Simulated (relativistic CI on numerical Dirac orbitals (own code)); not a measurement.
**U4+: 4f photoemission**

Computed with this model: Dirac-Coulomb-Breit CI, KLI orbitals optimised for each configuration, QED by a radiative potential, valence Slater integrals scaled by 0.8, multiplet model of photoemission in the sudden approximation; configurations [Rn] 5f2 → [Xe] 4f13 5d10 5f2 6s2 6p6; 300 K; Lorentzian 0.5 eV and Gaussian 0.6 eV FWHM. Energies are those of the free ion, without screening or charge transfer. The energies are binding energies and can lie tens of eV above those of solids. S is read from ⟨S²⟩ = S(S + 1).

free ion: ground-state S = 0.93, centroid 432.34 eV. Peaks (eV, height): 427.4 (100), 438.0 (67).

Strongest unbroadened transitions for free ion:

```csv
Energy (eV),Relative strength
426.90,24.1
426.97,31.6
427.10,29.0
427.23,100.0
427.50,34.5
427.70,52.2
427.76,86.6
428.13,17.8
428.41,21.2
428.79,16.6
437.70,20.7
437.78,86.5
437.97,35.4
438.39,74.2
438.50,33.0
438.75,14.3
439.49,29.0
448.49,14.8
```
